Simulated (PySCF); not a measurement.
The numbers are results of PySCF with B3LYP-D3(BJ)/def2-TZVP // PBE-D3(BJ)/def2-SVP, not measurements. Isolated molecules, 0 K electronic values unless said otherwise. One relaxed conformer stands for a flexible species; it need not be the lowest. B3LYP has the VWN-RPA correlation part, as in Gaussian. 

Reference species: [Hf(NH2)(N(CH3)2)3] (neutral, multiplicity 1).

| Property | Result |
|---|---|
| mean distance from the central atom to its bonded neighbours | 2.467 Å |
| HOMO | -5.65 eV |
| coordination number | 7 |

After one change: the mean distance from the central atom to its bonded neighbours drops by 0.100 Å; the HOMO drops by 0.07 eV; the coordination number decreases by 1.

Question: Which change was made? The new species is one of these.
(A) [Hf(N(CH3)2)4]
(B) [Hf(NH2)4]
(C) [Hf(NH2)2(N(CH3)2)2]

Answer: C, [Hf(NH2)2(N(CH3)2)2]
